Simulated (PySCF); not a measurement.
A geometry optimisation on trans-PdMe2(PF3)2, `[CH3][Pd]([CH3])(<-[P](F)(F)F)<-[P](F)(F)F`.

Method: PBE0-D3(BJ)/def2-SVP geometry optimisation, gas phase, def2 core potentials past Kr (PySCF 2.14.0). Start geometry: GFN2-xTB. A driver script takes a list of jobs; this job's settings line and coordinates (Å) are shown.

Input:
```
{"job": {"xc": "PBE0", "basis": "def2-SVP", "d3": "d3bj", "grid": 1, "maxiter": 30, "shake": 0.03, "kind": "geom"}, "charge": 0, "multiplicity": 1}
Pd     0.059250    -0.076050     0.016160
C      2.131390    -0.152660    -0.028390
H      2.492650     0.460950     0.771520
H      2.590870     0.297610    -0.983330
H      2.559500    -1.164510     0.033820
P     -0.031770     2.170150     0.008850
F      1.288960     3.085590     0.000720
F     -0.670810     2.937100     1.193350
F     -0.770330     2.962710    -1.071590
C     -2.160650     0.130760     0.027050
H     -2.572820    -0.461290     0.859760
H     -2.489600    -0.308570    -0.919970
H     -2.656700     1.175140     0.040150
P     -0.028270    -2.146180     0.035080
F      0.729450    -2.953550     1.191810
F      0.748520    -2.894420    -1.125250
F     -1.248160    -3.063380     0.010500
```

Output:
```
step   0  E = -1487.97291306  max force = 0.056558
step   1  E = -1487.99459934  max force = 0.023672
step   2  E = -1487.99676291  max force = 0.010145
step   3  E = -1487.99740374  max force = 0.005021
step   4  E = -1487.99762049  max force = 0.001055
step   5  E = -1487.99763583  max force = 0.000412
step   6  E = -1487.99763173  max force = 0.001231
step   7  E = -1487.99762430  max force = 0.001479
step   8  E = -1487.99763500  max force = 0.001024
step   9  E = -1487.99764284  max force = 0.000537
step  10  E = -1487.99764887  max force = 0.000296
optimisation converged
```

Energies in Eh; «max force» is the largest Cartesian gradient component in Eh/bohr.

Task: Give the first gradient maximum in eV/Å.

Result: With 1 Eh/bohr = 51.422 eV/Å, 2.908 eV/Å.

Task: How much energy does the optimisation release, in kcal/mol?

Result: E(step 0) − E(last step) = 0.024736 Eh, which is 15.5 kcal/mol.

Main results: final energy -1487.99765 Eh after 10 steps; dipole 0.06 D.

Task: Give the final coordinates.

Result: 0.071 Å rms from the input after alignment:
```
atom  x, y, z in Å
Pd1   -0.0068    0.0018   -0.0147
C2     2.1198   -0.0564   -0.0527
H3     2.5087    0.5274    0.7956
H4     2.4511    0.4183   -0.9901
H5     2.5863   -1.0513   -0.0040
P6    -0.1040    2.1932    0.0954
F7     1.2020    3.0833    0.0822
F8    -0.7888    2.8186    1.3726
F9    -0.9073    2.9651   -1.0233
C10   -2.1314    0.0548   -0.0028
H11   -2.4979   -0.5602    0.8332
H12   -2.4850   -0.3880   -0.9474
H13   -2.5968    1.0469    0.0919
P14    0.1036   -2.1909   -0.0414
F15    0.8561   -2.8904    1.1563
F16    0.8572   -2.8799   -1.2450
F17   -1.1952   -3.0929   -0.0457
```

Task: How long does this job take on an Intel Xeon 6975P-C with one thread, no GPU, shared host with 96 logical CPUs at a one-minute load of 13? And the peak memory of the process?

Result: About 3.8 min, with 1.2 GiB resident at the peak, the Python interpreter and its libraries included.
Labels such as C1 count atoms from 1, the log's own numbers from 0.
